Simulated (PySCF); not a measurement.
Molecule: SMILES F[C@@H]1C[C@H]1[SiH3], C$_{3}$H$_{7}$FSi.

Bonds (- single, = double, # triple, : aromatic): F1-C2 1.356 Å, C2-C3 1.481 Å, C3-C4 1.522 Å, C4-Si5 1.868 Å, C4-C2 1.496 Å. C2 carries H6; C3 carries H7, H8; C4 carries H9; Si5 carries H10, H11, H12. Stereochemistry as in F[C@@H]1C[C@H]1[SiH3]. H8 is cis to F1 on the ring; H7 is trans to F1 on the ring.

Spin–spin couplings on one PBE0-D3(BJ)/def2-SVP geometry, PySCF, gas phase, non-relativistic, equivalent pairs averaged (spin–dipole term only in couplings to heteroatoms); isotopes ¹⁹F, ¹³C, ¹H, ²⁹Si; functional B3LYP.

Question: How do the couplings (Hz) change with the basis set? Times are CPU seconds on shared hosts with different chips, so compare them loosely. Far from the basis limit: 6-31G*, pcJ-0, def2-TZVP, cc-pVTZ.

Answer: 
| basis set | functions | ¹J(F1,C2) | ¹J(C2,H6) | ¹J(Si5,H10) | ¹J(C3,H8) | ¹J(C3,H7) | ¹J(C4,H9) | ¹J(C4,Si5) | core-s |
| --- | --- | --- | --- | --- | --- | --- | --- | --- | --- |
| 6-31G* | 88 | -227.1 | 198.6 | -178.8 | 175.9 | 172.1 | 164.6 | -73.2 | 7.9 |
| pcJ-0 | 90 | -384.3 | 174.4 | -209.9 | 148.9 | 147.3 | 138.5 | -52.2 | 7.3 |
| def2-TZVP | 203 | -330.8 | 195.4 | -166.2 | 163.7 | 162.9 | 150.7 | -60.0 | 24 |
| pcJ-1 | 209 | -295.8 | 202.6 | -211.8 | 171.6 | 170.6 | 158.6 | -67.9 | 29 |
| cc-pVTZ | 252 | -288.9 | 181.3 | -154.1 | 153.7 | 152.6 | 141.3 | -58.6 | 34 |

The Fermi-contact term samples the wavefunction at the nucleus, which is why sets with added tight s functions (names with J) are made for couplings.
